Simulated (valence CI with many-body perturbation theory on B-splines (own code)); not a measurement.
Th XXVIII: key properties

Calculated by configuration interaction combined with many-body perturbation theory (CI+MBPT): three valence electrons over a frozen Dirac-Fock core [Kr] 4d10 4f14, a basis of 11 s, 11 p, 9 d, 7 f, 5 g, 2 h, 1 i functions for each j, with the one-electron correlation potential Σ1, the two-electron term Σ2, the three-electron term Σ3, Breit, model QED; selected CI, second order for the rest (own B-spline code, finite nucleus).

The last digits are not significant, and no measured levels were compared; by estimate large intervals hold to a few tenths of a per cent, small ones and those within an open d or f shell to about a per cent. The list stops below the first excitations out of the core.

Levels are named by their leading jj configuration (3d3/2^4 stands for four electrons in 3d with j = 3/2), which in mixed levels can hold well under half, so a name can repeat and another be missing.

Rates and lifetimes use the calculated energies. Strong lines usually hold to 10 to 20 %, long lifetimes can be off by a factor of two.

(1) What is the ground level?

(2) How well does LS coupling describe the low levels?

(3) Where does the other parity begin?

(4) Name the longest-lived excited levels whose lifetime is computed, and their main decay.

(5) What is the ionisation energy?

Results:

(1) (5s^2 5p1/2) J=1/2, composition 100 % 5s²5p ²P°, g = 0.663.

(2) Among the lowest 7 levels the leading LS term, summed over configurations, holds 78 % on average. For single configurations the figures are 77 % in LS and 98 % in jj coupling. Terms mix most in the J = 1/2 level at 62.54 eV, where the leading one holds 56 %.

(3) At (5s 5p1/2^2) J=1/2, 62.54 eV.

(4) (5s^2 5p3/2) J=3/2 at 60.73 eV lives 856 ns, mostly by M1 to (5s^2 5p1/2) J=1/2.

(5) 851.78 eV; NIST lists 870 ± 40 eV (theoretical).

The calculation behind this took 1.8 min on one thread of Intel Xeon Platinum 8375C (Ice Lake). The host was shared with other jobs.
